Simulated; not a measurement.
Species: Ra LXXVI. Configuration: [Ne] 3s2 3p1.

All-electron calculation, scalar-relativistic Kohn-Sham, exchange-only LDA, spin-polarised, spherical densities, point nucleus; open shells are filled with parallel spins first (spin-orbit coupling, left out, can overturn this in heavy ions). Program: a radial shooting solver on a logarithmic mesh with Libxc functionals.

Energy parts (hartree):
| part | energy |
|---|---|
| total | -17479.4243 |
| kinetic | 21173.2341 |
| electron-nucleus | -39753.2591 |
| Hartree | 1274.3954 |
| exchange | -173.7947 |

Orbitals (lengths in bohr, moments of r in powers of bohr; <r^-3> diverges for s and p1/2; r(max) is where P^2 peaks):
[
 {"orbital": "1s up", "occ.": "1", "eigenvalue (hartree)": "-4088.416", "<r^-3>": "-", "<r^4>": "2.463e-07", "r(max)": "0.008776", "<1/r>": "113.8"},
 {"orbital": "1s down", "occ.": "1", "eigenvalue (hartree)": "-4088.215", "<r^-3>": "-", "<r^4>": "2.462e-07", "r(max)": "0.008776", "<1/r>": "113.8"},
 {"orbital": "2s up", "occ.": "1", "eigenvalue (hartree)": "-951.6860", "<r^-3>": "-", "<r^4>": "0.00003264", "r(max)": "0.05134", "<1/r>": "27.08"},
 {"orbital": "2s down", "occ.": "1", "eigenvalue (hartree)": "-951.5046", "<r^-3>": "-", "<r^4>": "0.00003260", "r(max)": "0.05134", "<1/r>": "27.09"},
 {"orbital": "2p up", "occ.": "3", "eigenvalue (hartree)": "-842.3040", "<r^-3>": "40510", "<r^4>": "0.00002793", "r(max)": "0.04327", "<1/r>": "23.10"},
 {"orbital": "2p down", "occ.": "3", "eigenvalue (hartree)": "-842.0845", "<r^-3>": "40510", "<r^4>": "0.00002790", "r(max)": "0.04328", "<1/r>": "23.10"},
 {"orbital": "3s up", "occ.": "1", "eigenvalue (hartree)": "-387.4549", "<r^-3>": "-", "<r^4>": "0.0008791", "r(max)": "0.1390", "<1/r>": "10.86"},
 {"orbital": "3s down", "occ.": "1", "eigenvalue (hartree)": "-386.7627", "<r^-3>": "-", "<r^4>": "0.0008801", "r(max)": "0.1390", "<1/r>": "10.86"},
 {"orbital": "3p up", "occ.": "1", "eigenvalue (hartree)": "-355.7554", "<r^-3>": "11720", "<r^4>": "0.0009310", "r(max)": "0.1386", "<1/r>": "9.724"},
 {"orbital": "3p down", "occ.": "0", "eigenvalue (hartree)": "-355.0686", "<r^-3>": "11720", "<r^4>": "0.0009323", "r(max)": "0.1386", "<1/r>": "9.722"}
]

The highest occupied level is 3p up at -9680.6 eV. Spin moment in Bohr magnetons: 1. The density falls to 0.001 e/bohr^3 at r = 0.45 bohr. For comparison, the ionisation energy in NIST's Atomic Spectra Database is 10360 eV (theoretical). In exact Kohn-Sham theory the highest level is minus the ionisation energy, but local and semilocal functionals leave it too shallow, through self-interaction and a potential that decays too fast; potentials with the right tail come closer. Summed over all electrons, <r^2> = 0.1056 bohr^2, which gives a Langevin (diamagnetic) susceptibility term of -0.0837 x 10^-6 cm^3/mol.

The calculation behind this needed 0.1 s (wall time) on one thread (processor not recorded).
